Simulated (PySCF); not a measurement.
Geometry:
```csv
atom,x (Å),y (Å),z (Å)
In1,0.015,-0.024,-1.962
Sb2,0.029,0.159,1.093
C3,1.017,1.638,2.311
C4,-1.881,0.196,2.088
C5,0.819,-1.592,2.066
H6,0.886,1.396,3.375
H7,0.590,2.629,2.104
H8,2.088,1.656,2.067
H9,-2.405,1.130,1.840
H10,-2.486,-0.653,1.739
H11,-1.743,0.129,3.176
H12,0.272,-2.477,1.713
H13,1.881,-1.706,1.807
H14,0.712,-1.503,3.157
C15,2.166,-0.326,-2.210
H16,2.400,-0.500,-3.273
H17,2.510,-1.205,-1.644
H18,2.743,0.552,-1.880
C19,-0.885,1.914,-2.417
H20,-0.957,2.050,-3.508
H21,-0.281,2.743,-2.016
H22,-1.901,1.986,-2.001
C23,-1.262,-1.806,-1.912
H24,-2.241,-1.592,-1.457
H25,-0.785,-2.625,-1.351
H26,-1.442,-2.166,-2.937
```

Computed data (PySCF): shielding tensors at KT2/pcSseg-1 (def2-TZVP on In, def2-TZVP on Sb) (GIAO), geometry from PBE0-D3(BJ)/def2-SVP. scalar relativity only through the core potential, isolated molecule, equivalent nuclei averaged, a single conformation.

Chemical shifts δ = σref − σ; ¹³C (183.22 ppm) and ¹H (31.18 ppm) against TMS, all at this level.

```
                              atoms  nucleus  count  δ (ppm)
                           C3/C4/C5      ¹³C      3        ?
H16/H17/H18/H20/H21/H22/H24/H25/H26       ¹H      9        ?
    H6/H7/H8/H9/H10/H11/H12/H13/H14       ¹H      9     0.75
                        C15/C19/C23      ¹³C      3     -8.3
```

Task: Fill in the missing shifts.

Result: 
- C3/C4/C5: 5.5 ppm, carbon bonded to Sb, 3 H
- H16/H17/H18/H20/H21/H22/H24/H25/H26: -0.17 ppm, hydrogen on a carbon bonded to In

In, Sb is described by an effective core potential, so it has no shielding of its own here; spin–orbit effects on the atoms bonded to it, which can be large, are absent, and the values of these neighbours are rough. Shifts are as computed, not scaled to solution data. Of 1309 compounds with measured shifts, 239 miss one by over three times the rms of a fit or turn the order of signals round; such compounds aren't used in these exercises.

Timing: the PySCF run behind this (26 atoms in its input) took 2 min of wall time on one thread of Arm Neoverse V2, with a peak memory of 1.4 GiB. The host was shared with other jobs.
